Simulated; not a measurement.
Input:

Input:
```yaml
crystal:
  periodic: [false, false, false]
  atoms:
    - {symbol: Ge, position_ang: [-0.00000000, -0.00000000, -0.04867710]}
    - {symbol: H, position_ang: [0.00000000, 0.00000000, 1.55766720]}
basis:
  gaussian:
    orbitals: 6-31G*
hamiltonian:
  xc: {name: PBE0}
magnetization: {spin_polarized: true, initial_magnetization: 1}
```

**Question.** Which total energy does the run end on?

**Answer.** -2076.98387 Eh (PBE0/6-31G*).
